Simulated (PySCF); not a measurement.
Input for PySCF:
```python
from pyscf import gto, scf, dft

mol = gto.Mole()
mol.atom = '''
    C     1.322839   -0.009347    0.054679
    N     0.707213   -1.168658   -0.013784
    C    -0.597753   -1.187936    0.003089
    N    -1.321113    0.022576   -0.012620
    C    -0.568649    1.131797    0.035037
    N     0.754482    1.141657   -0.043996
    H     2.502358   -0.044786    0.086911
    H    -1.123407   -2.099055   -0.093443
    H    -2.250078    0.022497   -0.084390
    H    -1.074486    2.123034   -0.008738
'''
mol.basis = '6-31g'
mol.charge = 1
mol.spin = 0
mol.verbose = 4
mol.build()

mf = dft.RKS(mol)
mf.xc = 'tpss'
mf.kernel()
g = mf.nuc_grad_method()
grad = g.kernel()
```

Problem. Give the total energy at the level PySCF with TPSS/6-31G, gradient.

Solution. -280.6168 Eh

Problem. Predict the HOMO-LUMO gap from TPSS/6-31G, gradient.

Solution. 2.71 eV

Problem. What number of basis functions does TPSS/6-31G, gradient give?

Solution. 62

Problem. Estimate the HOMO energy that TPSS/6-31G, gradient returns for this input.

Solution. -11.98 eV

Problem. Give the nuclear repulsion energy at the level TPSS/6-31G, gradient.

Solution. 223.0399 Eh
